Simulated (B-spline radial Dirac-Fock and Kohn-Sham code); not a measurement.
# Auger decay of the 1s hole in Th³⁺

System: the Th³⁺ ion in the configuration [Rn] 5f1, inside a Watson sphere of charge -3 and radius 1.6 Å (a model of the Madelung potential; inside it an electron's potential energy is raised by 27.0 eV).

Input of the calculation (task.json; shells as n, l, electrons):

```json
{"items": [{
  "Z": 90,
  "q": 3,
  "cfg": [[1, 0, 2], [2, 0, 2], [2, 1, 6], [3, 0, 2], [3, 1, 6], [3, 2, 10], [4, 0, 2], [4, 1, 6], [4, 2, 10], [4, 3, 14], [5, 0, 2], [5, 1, 6], [5, 2, 10], [5, 3, 1], [6, 0, 2], [6, 1, 6]],
  "A": 232,
  "rrms": 5.7848,
  "watson": [-3, 1.6],
  "do": ["binding", "quiet", "decay"],
  "holes": ["K", "L1", "L2", "L3", "M1", "M2", "M3", "M4", "M5", "N1", "N2", "N3", "N4", "N5", "N6", "N7"]
}]}
```

Run with: `python xray_run.py task.json out`

Method: independent-particle rates on relativistic LDA orbitals of the hole state (multipoles up to L = 3, Coulomb Auger matrix elements, transition energies from Dirac-Fock). Computed with a B-spline atomic structure program. Kinetic energies are configuration averages from the vacuum level; the two-hole energies are estimated from single-hole states. The rates lack the Breit term, which in heavy atoms raises K-L1L1 and K-L1L2.

| transition | kinetic energy (eV) | width (meV) | share (%) |
| --- | --- | --- | --- |
| K-L1L1 | 68396.4 | 191 | 9.6 |
| K-L1L2 | 69186.3 | 299 | 15.1 |
| K-L1L3 | 72613.4 | 175 | 8.8 |
| K-L2L3 | 73336.0 | 387 | 19.5 |
| K-L3L3 | 76757.0 | 128 | 6.4 |
| K-L1M1 | 83869.9 | 78.0 | 3.9 |
| K-L1M2 | 84206.2 | 69.5 | 3.5 |
| K-L2M3 | 85784.5 | 79.6 | 4.0 |
| K-L3M2 | 88382.1 | 69.1 | 3.5 |
| K-L3M3 | 89186.5 | 53.1 | 2.7 |

The listed channels hold 77 % of the non-radiative rate. Summed by principal shells, of 1.98 eV in all: KLL 60.5 %, KLM 26.2 %, KLN 6.7 %, KMM 2.7 %, KLO 1.6 %, KMN 1.4 %.
